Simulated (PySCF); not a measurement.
Here is a job for PySCF.
```python
from pyscf import gto, scf, dft

mol = gto.M(
    atom='''
C    -1.139456    0.253716   -0.272356
C     0.375661    0.320014   -0.091012
O     1.057546   -0.673674    0.339743
H    -1.481807    1.152141   -0.776477
H    -1.661404    0.151182    0.684314
H    -1.346193   -0.622051   -0.883455
H     0.611806    1.265735    0.437877
''',
    basis='pcseg-1',
    charge=0,
    spin=2,
    verbose=4,
)

mf = dft.UKS(mol)
mf.xc = 'm062x'
mf.kernel()
```

Problem. What does this run give for the Mulliken (on the basis functions themselves) charges in atom order, <S^2>, number of basis functions, dipole moment?

Solution. 
The Mulliken (on the basis functions themselves) charges in atom order comes out as C1 -0.28, C2 -0.06, O3 -0.20, H4 0.13, H5 0.13, H6 0.14, H7 0.14, the <S^2> is 2.007 and the number of basis functions is 62. The dipole moment comes out as 1.98 D.

These values belong to triplet acetaldehyde (spin=2), an excited state: the molecule's ground state is a closed-shell singlet. The SCF solution isn't shown to be the lowest triplet.

Problem. Roughly what does it cost on one core?

Solution. roughly 12 core-seconds.
